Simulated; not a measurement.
All-electron atom: Hg70+ in [Ne].

Method: scalar-relativistic Kohn-Sham, LDA (Slater exchange, Perdew-Wang correlation), spin-polarised, spherical densities, finite nucleus; Fermi nuclear charge, rms radius 5.4648 fm; computed with a radial shooting solver on a logarithmic mesh with Libxc functionals.

Energy parts (hartree):
| part | energy |
|---|---|
| total | -13143.9399 |
| kinetic | 15310.8680 |
| electron-nucleus | -29199.6994 |
| Hartree | 884.7126 |
| exchange-correlation | -139.8213 |

Orbitals (lengths in bohr, moments of r in powers of bohr; r(max) is where P^2 peaks):
| orbital | occ. | eigenvalue (hartree) | <r^4> | r(max) |
|---|---|---|---|---|
| 1s | 2 | -3294.454 | 3.984e-07 | 0.01023 |
| 2s | 2 | -768.7573 | 0.00005405 | 0.05873 |
| 2p | 6 | -696.5033 | 0.00004301 | 0.04853 |

The highest occupied level is 2p at -18952.8 eV. The density falls to 0.001 e/bohr^3 at r = 0.29 bohr.

Run time: the run behind this needed 0.07 s (wall time) on one thread (processor not recorded).
